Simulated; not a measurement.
Coupled-cluster diagnostics for Cu(NCMe)Cl (C2H3ClCuN).

Geometry of the singlet (B3LYP-D4/def2-SVP):

```xyz
8

C     0.135    0.167   -0.199
C     0.799    0.993   -1.193
Cl   -2.210   -2.743    3.292
Cu   -1.244   -1.546    1.857
N    -0.395   -0.491    0.592
H     0.510    2.047   -1.061
H     0.513    0.668   -2.205
H     1.892    0.906   -1.085
```

Correlated methods freeze 17 core orbitals.

(1) Estimate the CCSD(T) correlation energy, the shares of MP2 and (T), T1 and the reference's ⟨S²⟩ for: charge 0, singlet, own geometry in def2-SVP; and the rough time on 2 threads of Arm Neoverse V1 on a shared host.

Answers

(1) 
```tsv
state	basis	correlation (eV)	MP2 share (%)	(T) share (%)	T1	⟨S²⟩ (pure)	wall time
charge 0, singlet, own geometry	def2-SVP	-24.644	97.3	3.8	0.022	0.00 (0.00)	12 s
```
Customary marks for T1 are 0.02 (closed shells), 0.045 (open shells) and about 0.05 (3d metals). T1 exceeds 0.02 in 1 of 1 rows and 0.045 in 0; the higher it lies, the less the single-reference result can be trusted.
